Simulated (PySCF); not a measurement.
Species: C₄H₄F₄S (charge -1 and doublet state).
SMILES with atom numbers: `[F:1][CH2:2][C:3]([S-:4])[CH2:5][C:6]([F:7])([F:8])[F:9]` (hydrogens: H10, H11 on C2; H12, H13 on C5)

Structure used (GFN2-xTB), in Å, numbered top down from 1:
```
atom  x, y, z in Å
F1    -1.816    0.034    1.904
C2    -1.629    0.401    0.506
C3    -0.807   -0.543   -0.241
S4    -1.491   -1.595   -1.388
C5     0.646   -0.676    0.112
C6     1.522    0.408   -0.490
F7     1.502    0.471   -1.828
F8     1.229    1.653   -0.059
F9     2.841    0.241   -0.167
H10   -1.197    1.408    0.599
H11   -2.642    0.450    0.104
H12    1.029   -1.627   -0.267
H13    0.808   -0.626    1.197
```

The hyperfine couplings belong to this conformer and change with its torsions.

Method used: UKS B3LYP, pcH-1 on C F H S, non-relativistic, mean-field spin-orbit, GIAO (PySCF). Whether the extra electron is bound in the gas phase wasn't checked; a finite basis holds it in any case. Couplings are sensitive to structure, and on GFN2-xTB geometries they can be far from those on DFT ones, by a factor of two or more for some ions and for spin on atoms past the first row. The SCF solution wasn't tested for stability.

(1) Predict the first-order ENDOR lines of C6, C3, C5, C2, F1, F7/F8/F9, H12/H13 and H10/H11 under fast tumbling at B = 3329.8 mT (W band).

(2) Which pairs are centred on the nuclear Larmor frequency, and which on half the coupling?

(3) At what field would the lower line of H12/H13 fall to zero frequency?

## Answers

(1) ν± = |νn ± a/2|, one line for each electron-spin manifold; νn = |g_N| × 7.62259 MHz/T × B.

```tsv
nuclei	isotope	g_N	νn (MHz)	a_iso (MHz)	lower line (MHz)	upper line (MHz)
C6	13C	1.4048	35.66	55.36	7.98	63.34
C3	13C	1.4048	35.66	53.10	9.11	62.21
C5	13C	1.4048	35.66	-21.84	24.73	46.58
C2	13C	1.4048	35.66	-3.13	34.09	37.22
F1	19F	5.2577	133.45	353.52	43.31	310.21
F7/F8/F9	19F	5.2577	133.45	4.23	131.33	135.57
H12/H13	1H	5.5857	141.77	20.43	131.56	151.99
H10/H11	1H	5.5857	141.77	14.63	134.46	149.09
```

The rows for 13C, of low natural abundance, apply to labelled samples.

(2) Centred on νn, since |a| < 2νn: C6, C3, C5, C2, F7/F8/F9, H12/H13 and H10/H11. Centred on |a|/2 and split by 2νn: F1.

(3) Where νn = |a|/2, that is B = 10.21 MHz/(5.5857 × 7.62259 MHz/T) = 240 mT, as far as first order holds there.

Class means assume fast exchange of nuclei equivalent by connectivity; if that motion is slow, each nucleus keeps its own coupling. The three 19F nuclei of mean +4.2 MHz run from -2.2 to 15.1 MHz in the frozen geometry. The 1H value of +14.6 MHz is a mean of couplings from -1.4 to 30.7 MHz in this one geometry, not an average over conformers. The 1H value of +20.4 MHz is a mean of couplings from 7.5 to 33.4 MHz in this one geometry, not an average over conformers.

Time: 84 s (grids of density and orbitals included); peak memory 0.97 GiB. Hardware: Arm Neoverse V2, one thread, shared host with 96 logical CPUs at a one-minute load of 30.
